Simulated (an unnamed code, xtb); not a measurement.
**Relative energy of two structures of GeH5NaSi**

Structure I: `[Na][SiH2][GeH3]`, a singlet. Structure II: a singlet given by its coordinates. Both are isolated molecules in the gas phase, relaxed with PBE0-D3(BJ)/pcseg-1.

I (Å):

```yaml
atoms:
  - { symbol: Ge, position_ang: [-0.0133, -0.3776, -0.3417] }
  - { symbol: Na, position_ang: [-0.9393, -1.1252, -4.4498] }
  - { symbol: Si, position_ang: [0.7135, 0.0313, -2.5831] }
  - { symbol: H, position_ang: [2.1499, -0.4313, -2.5459] }
  - { symbol: H, position_ang: [0.8465, 1.5348, -2.6099] }
  - { symbol: H, position_ang: [-0.0920, -1.8962, -0.0457] }
  - { symbol: H, position_ang: [0.8543, 0.2334, 0.7840] }
  - { symbol: H, position_ang: [-1.4500, 0.1548, -0.1122] }
```

II (Å):

```csv
atom,x (Å),y (Å),z (Å)
Ge,-1.0871,-0.5381,0.0453
Na,0.6178,1.8515,1.1847
Si,1.6747,0.5535,-1.0203
H,-0.2092,-0.3931,1.4036
H,2.5255,-0.6950,-1.0918
H,-1.3243,1.0681,0.0112
H,1.4047,0.7743,-2.4921
H,0.3195,-0.4313,-0.9691
```

Close contacts (Å): Ge1–Na2 3.15, Na2–Si3 2.77, Ge1–H4 1.62, Ge1–H6 1.62, Ge1–H8 1.74, Na2–H4 2.40, Na2–H6 2.40, Si3–H5 1.51, Si3–H7 1.51, Si3–H8 1.68.

Task: Estimate E(II) − E(I) at the level CCSD(T)/def2-TZVP.

Result: Calculated at CCSD(T)/def2-TZVP: E(II) − E(I) = +0.882 eV, so structure I lies lower.

Level by level:

```json
{"level": "PBE0-D3(BJ)/pcseg-1", "geometry": "PBE0-D3(BJ)/pcseg-1", "E(II) − E(I) (eV)": "+0.923", "departure from the last row (eV)": "+0.040", "job, with rough time for the two": "optimisation, 3.8 min"}
{"level": "HF/def2-TZVP", "geometry": "PBE0-D3(BJ)/pcseg-1", "E(II) − E(I) (eV)": "+0.978", "departure from the last row (eV)": "+0.095", "job, with rough time for the two": "part of the CCSD(T) run"}
{"level": "MP2/def2-TZVP", "geometry": "PBE0-D3(BJ)/pcseg-1", "E(II) − E(I) (eV)": "+0.993", "departure from the last row (eV)": "+0.111", "job, with rough time for the two": "part of the CCSD(T) run"}
{"level": "CCSD(T)/def2-TZVP", "geometry": "PBE0-D3(BJ)/pcseg-1", "E(II) − E(I) (eV)": "+0.882", "departure from the last row (eV)": "", "job, with rough time for the two": "single point, 2.5 min"}
```

The levels shown agree on the order. The largest departure from CCSD(T)/def2-TZVP is that of MP2/def2-TZVP, 0.111 eV. Levels run at GFN2-xTB geometries aren't shown.

With harmonic frequencies from PBE0-D3(BJ)/pcseg-1 (ideal gas, rigid rotor, one conformer each, 600 K, 1 atm): on the last row, ΔE + ΔZPE = +0.828, ΔH = +0.827, ΔG = +0.852 eV.

The correlated steps freeze 15 core orbitals; the filled d shell of Ge is correlated; the last core shell of Na is correlated, in a basis made for valence electrons. Run with the unnamed code; the last row on 1 thread of Intel(R) Xeon(R) Processor @ 2.50GHz (Skylake/Cascade Lake) on a shared host.

Run times: on one thread of Intel Xeon at 2.5 GHz (Skylake/Cascade Lake). The machines were shared with other jobs. The unnamed code was a development build.
